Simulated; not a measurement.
All-electron atom: Am49+ in [Kr] 4d10.

Calculated with a radial shooting solver on a logarithmic mesh with Libxc functionals: non-relativistic Kohn-Sham, PBE, spin-polarised, spherical densities, point nucleus; relativity is left out, which matters for an element this heavy.

Energy parts (Ry):
| part | energy |
|---|---|
| total | -52174.4452 |
| kinetic | 52168.8937 |
| electron-nucleus | -115225.5135 |
| Hartree | 11604.7494 |
| exchange-correlation | -722.5749 |

Orbitals (lengths in bohr, moments of r in powers of bohr; r(max) is where P^2 peaks):
\begin{tabular}{lrrr}
orbital & occ. & eigenvalue (Ry) & r(max) \\ \hline
1s & 2 & -8063.100 & 0.01057 \\
2s & 2 & -1548.785 & 0.05713 \\
2p & 6 & -1505.384 & 0.04420 \\
3s & 2 & -517.8808 & 0.1534 \\
3p & 6 & -497.1603 & 0.1436 \\
3d & 10 & -458.7568 & 0.1118 \\
4s & 2 & -236.6135 & 0.3192 \\
4p & 6 & -226.9816 & 0.3139 \\
4d & 10 & -209.5704 & 0.2972 \\
5s & 0 & -135.1078 & 0.5701 \\
5p & 0 & -130.3844 & 0.5717 \\
\end{tabular}

The highest occupied level is 4d at -2851.4 eV. Virial ratio -V/T = 2.00011. For comparison, the ionisation energy in NIST's Atomic Spectra Database is 2874 eV (theoretical). In exact Kohn-Sham theory the highest level is minus the ionisation energy; the functional's error, spin-orbit coupling or QED terms that a run lacks, the filling of open shells and the uncertainty of a tabulated value can all part the two. The density falls to 0.001 e/bohr^3 at r = 0.88 bohr.

Run time: the calculation behind this took 0.16 s on one thread (processor not recorded).
